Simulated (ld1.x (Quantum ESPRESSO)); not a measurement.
# Pseudopotential generation for Fe (Z = 26): PAW, PBE, scalar-relativistic.

ld1.x (Quantum ESPRESSO) 7.5 was run on this input:

```
&input
   title='Fe', zed=26., rel=1, dft='PBE', iswitch=3,
   config='[Ar] 3d6 4s2 4p0',
   nld=3, rlderiv=1.90, eminld=-9.0, emaxld=5.0, deld=0.04
 /
 &inputp
   pseudotype=3, lpaw=.true., tm=.true., lloc=-2, rcloc=1.50,
   nlcc=.false.,
   which_augfun='BESSEL', rmatch_augfun=1.20,
   file_pseudopw='Fe.UPF', file_wfcaegen='ae.wfc', file_wfcncgen='nc.wfc', file_beta='beta', file_chi='chi', file_wfcusgen='us.wfc'
 /
6
3S  1  0   2.00   0.00  1.30  1.55  0.0
4S  2  0   2.00   0.00  1.30  1.55  0.0
3P  2  1   6.00   0.00  1.30  1.75  0.0
4P  3  1   0.00   0.00  1.30  1.75  0.0
3D  3  2   6.00   0.00  1.15  1.60  0.0
3D  3  2   0.00   1.15  1.15  1.60  0.0
 &test
   configts(1)='3s2 3p6 3d6 4s2 4p0'
 /
```

Command:

```bash
ld1.x < Fe.in > Fe.out
```

Output (shortened: banner, matrices, multipoles, cross overlaps and the repeated all-electron block are left out):

```
Program LD1 v.7.5
     --------------------------- All-electron run ----------------------------

     Fe
     scalar relativistic calculation

     atomic number is 26.00
     dft =PBE   lsd =0 sic =0 latt =0  beta=0.20 tr2=1.0E-14
     Exchange-correlation= PBE
                           (   1   4   3   4   0   0   0)
     mesh =1191 r(mesh) = 101.18024 a.u. xmin = -7.00 dx = 0.01250
     1 Ry =  13.60569312 eV, c = 137.03599908

     n l     nl                  e(Ry)          e(Ha)          e(eV)
     1 0     1S 1( 2.00)      -514.4115      -257.2057     -6998.9247
     2 0     2S 1( 2.00)       -60.2488       -30.1244      -819.7264
     2 1     2P 1( 6.00)       -51.3354       -25.6677      -698.4539
     3 0     3S 1( 2.00)        -6.9102        -3.4551       -94.0175
     3 1     3P 1( 6.00)        -4.4131        -2.2065       -60.0427
     3 2     3D 1( 6.00)        -0.5516        -0.2758        -7.5048
     4 0     4S 1( 2.00)        -0.3889        -0.1945        -5.2918
     4 1     4P 1( 0.00)        -0.0974        -0.0487        -1.3253

     final scf error:  5.6E-15 reached in  30 iterations

     Etot =   -2544.902313 Ry,   -1272.451157 Ha,  -34625.159902 eV

     Ekin =    2575.339029 Ry,    1287.669514 Ha,   35039.272513 eV
     Encl =   -6085.383349 Ry,   -3042.691675 Ha,  -82795.858387 eV
     Eh   =    1076.231767 Ry,     538.115884 Ha,   14642.879154 eV
     Exc  =    -111.089760 Ry,     -55.544880 Ha,   -1511.453182 eV

     normalization and overlap integrals

     s(1S/1S) =  1.000000  <r> =   0.0585  <r2> =    0.0046  r(max) =   0.0385
     s(2S/2S) =  1.000000  <r> =   0.2669  <r2> =    0.0841  r(max) =   0.2213
     s(2P/2P) =  1.000000  <r> =   0.2355  <r2> =    0.0682  r(max) =   0.1790
     s(3S/3S) =  1.000000  <r> =   0.8106  <r2> =    0.7587  r(max) =   0.6990
     s(3P/3P) =  1.000000  <r> =   0.8577  <r2> =    0.8683  r(max) =   0.7167
     s(3D/3D) =  1.000000  <r> =   1.1409  <r2> =    1.7649  r(max) =   0.7078
     s(4S/4S) =  1.000000  <r> =   2.9886  <r2> =   10.4166  r(max) =   2.4095
     s(4P/4P) =  1.000000  <r> =   4.4716  <r2> =   24.1571  r(max) =   3.3348

     ------------------------ End of All-electron run ------------------------

     --------------------- Generating PAW atomic setup --------------------

      Generating local potential from pseudized AE potential:
      Matching radius rcloc =   1.5000
      Enforcing V''(0)=0 (lloc=-2)

      Local pseudo, rcloc= 1.517 Estimated cut-off energy=    13.90 Ry

      Computing core charge for PAW:

       r > 0.39 : true rho core
       r < 0.39 : rho core = a sin(br)/r    a=  47.09  b=   6.70

      Integrated core pseudo-charge :   3.73
      Wfc-us  3S rcutus= 1.556  Estimated cut-off energy=    23.14 Ry
      Wfc-us  4S rcutus= 1.556  Estimated cut-off energy=    47.80 Ry
      Wfc-us  3P rcutus= 1.763  Estimated cut-off energy=    28.04 Ry
      Wfc-us  4P rcutus= 1.763  Estimated cut-off energy=    53.21 Ry
      Wfc-us  3D rcutus= 1.595  Estimated cut-off energy=    45.69 Ry
      Wfc-us  3D rcutus= 1.595  Estimated cut-off energy=    78.72 Ry

     Required augmentation: BESSEL   radius:    1.200000
     Suggested rho cutoff for augmentation:  67.64 Ry

     Estimated PAW energy = -328.605915 Ryd

     ------------------- End of pseudopotential generation -------------------

     Computing logarithmic derivative in   1.88829
     Computing logarithmic derivative in   1.88829
     Computing the partial wave expansion
     R is outside the sphere for l=    0 j= 0.00
     R is outside the sphere for l=    0 j= 0.00
     R is outside the sphere for l=    1 j= 0.00
     R is outside the sphere for l=    1 j= 0.00
     R is outside the sphere for l=    2 j= 0.00
     R is outside the sphere for l=    2 j= 0.00

     ---------------------- Testing the pseudopotential ----------------------

     Fe
     scalar relativistic calculation

     atomic number is 26.00   valence charge is 16.00
     dft = SLA  PW   PBX  PBC   lsd =0 sic =0 latt =0  beta=0.20 tr2=1.0E-14
     mesh =1191 r(mesh) = 101.18024 xmin = -7.00 dx = 0.01250

     n l     nl             e AE (Ry)        e PS (Ry)    De AE-PS (Ry)
     1 0     3S   1( 2.00)       -6.91016       -6.91011       -0.00005
     2 1     3P   1( 6.00)       -4.41305       -4.41300       -0.00006
     3 2     3D   1( 6.00)       -0.55159       -0.55155       -0.00004
     2 0     4S   1( 2.00)       -0.38894       -0.38894       -0.00000
     3 1     4P   1( 0.00)       -0.09741       -0.09741        0.00000

     eps = 6.3E-16  iter =  6

     Etot =   -2544.902313 Ry,   -1272.451157 Ha,  -34625.159902 eV
     Etotps =  -328.605784 Ry,    -164.302892 Ha,   -4470.909459 eV

     Ekin =     280.100094 Ry,     140.050047 Ha,    3810.955916 eV
     Encl =    -708.447309 Ry,    -354.223654 Ha,   -9638.916676 eV
     Ehrt =     210.831314 Ry,     105.415657 Ha,    2868.506155 eV
     Ecxc =    -111.089883 Ry,     -55.544941 Ha,   -1511.454853 eV

     ---------------------- End of pseudopotential test ----------------------
```

Generation and configuration tests took about 1.6 s on one core of a shared server CPU.
